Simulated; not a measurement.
Results of a calculation; reference values are marked as such.
The neodymium ion Nd23+, configuration [Kr] 4d0.5 5s0.5 (fractional occupations, a model configuration).

Code: a radial shooting solver on a logarithmic mesh with Libxc functionals. Model: non-relativistic Kohn-Sham, PBEsol, spin-polarised, spherical densities, point nucleus; open shells are filled with parallel spins first (spin-orbit coupling, left out, can overturn this in heavy ions); relativity is left out, which matters for an element this heavy.

Energy parts (Ry):
total: -18093.4492
kinetic: 18089.0610
electron-nucleus: -40941.7216
Hartree: 5130.0431
exchange-correlation: -370.8317

Orbitals (lengths in bohr, moments of r in powers of bohr; r(max) is where P^2 peaks; r(90%) holds 90 % of the orbital's charge):
orbital  occ.  eigenvalue (Ry)   <1/r>  r(90%)      <r>   r(max)
1s up       1        -3072.375   59.44  0.0450  0.02531  0.01677
1s down     1        -3072.366   59.44  0.0450  0.02531  0.01677
2s up       1        -524.7834   13.77   0.166   0.1081  0.09212
2s down     1        -524.7485   13.77   0.166   0.1081  0.09212
2p up       3        -500.2293   13.79   0.148  0.09176  0.07180
2p down     3        -500.2011   13.79   0.148  0.09175  0.07180
3s up       1        -151.5354   5.184   0.407   0.2792   0.2573
3s down     1        -151.5093   5.185   0.407   0.2792   0.2573
3p up       3        -140.8795   5.123   0.400   0.2687   0.2441
3p down     3        -140.8528   5.123   0.400   0.2686   0.2441
3d up       5        -121.2150   5.015   0.371   0.2391   0.1954
3d down     5        -121.1826   5.016   0.371   0.2391   0.1955
4s up       1        -63.48030   2.416   0.826   0.5842   0.5660
4s down     1        -63.36650   2.417   0.825   0.5840   0.5660
4p up       3        -59.17946   2.355   0.840   0.5884   0.5676
4p down     3        -59.06467   2.356   0.839   0.5881   0.5676
4d up     0.5        -51.59069   2.233   0.861   0.5909   0.5615
4d down     0        -51.47443   2.234   0.860   0.5905   0.5615
5s up     0.5        -34.49947   1.360    1.43    1.033    1.049
5s down     0        -34.33110   1.361    1.43    1.032    1.049
5p up       0        -32.56810   1.324    1.47    1.055    1.072
5p down     0        -32.39797   1.326    1.47    1.054    1.072
6s up       0        -21.79269  0.8792    2.20    1.609    1.703

The highest occupied level is 5s up at -469.39 eV. The configuration is held as typed, so some empty levels lie below it. Summed over all electrons, <r^2> = 5.339 bohr^2, which gives a Langevin (diamagnetic) susceptibility term of -4.23 x 10^-6 cm^3/mol. The density falls to 0.001 e/bohr^3 at r = 1.78 bohr. Spin moment in Bohr magnetons: 1. The electron density at the nucleus is 1.535e+05 e/bohr^3. Virial ratio -V/T = 2.00024. The spin density at the nucleus is 84.54 e/bohr^3 (1s 0.20, 2s -0.25, 3s -0.33, 4s -0.16, 5s 85.08).

Cost: the calculation behind this needed 0.17 s of wall time on one thread (processor not recorded).
